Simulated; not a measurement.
Reaction (formal exchange of groups at a Zr–Cl bond): `[NH2][Zr]([NH2])([F])[Cl]` + `FC1=NCO1` → `[NH2][Zr]([NH2])([F])[F]` + `ClC1=NCO1`

Calculated with an electronic-structure code (gas phase, PBE0-D4/def2-TZVP geometries, no zero-point term in ΔE). CCSD(T)/CBS adds triple-zeta CCSD(T) − MP2 to the extrapolated MP2 energy (def2 sets, frozen cores). DFT in def2-TZVPP. Elements past krypton have def2 core potentials. For Zr outer-core shells are correlated without core-valence functions, which leaves a few kJ/mol of doubt a bond. Each species was taken in one conformer, which may not be the lowest.

```
  level  ΔE (kJ/mol)
PBE0-D4         -0.6
    PBE        -11.2
```

(1) What does CCSD(T)/CBS give? (An estimate is asked.)

Largest T1 diagnostic among the species: 0.017.

Answers

(1) Computed: -6.7 kJ/mol. The listed levels differ from it by 6.1, -4.5 kJ/mol.

From PBE to PBE0 (25 % exact exchange), in def2-TZVPP and without D4, ΔE moves by +10.3 kJ/mol. At CCSD(T), def2-SVP lies +7.8 kJ/mol from the extrapolated value and def2-TZVPP +3.9 kJ/mol.

CCSD(T)/CBS has its own doubt, a few kJ/mol and more with outer-core shells, so smaller differences from it don't rank the levels.

Wall-clock times of runs on species here (7 to 9 atoms): PBE0-D4/def2-TZVPP single point (4 runs), 2.5 to 3.2 s each; CCSD(T)/def2-TZVPP single point (4 runs), 87 s to 4 min each. They ran on 2 to 4 threads of Arm Neoverse V1 or Arm Neoverse V2. The hosts were shared with other jobs. The program was a development build.
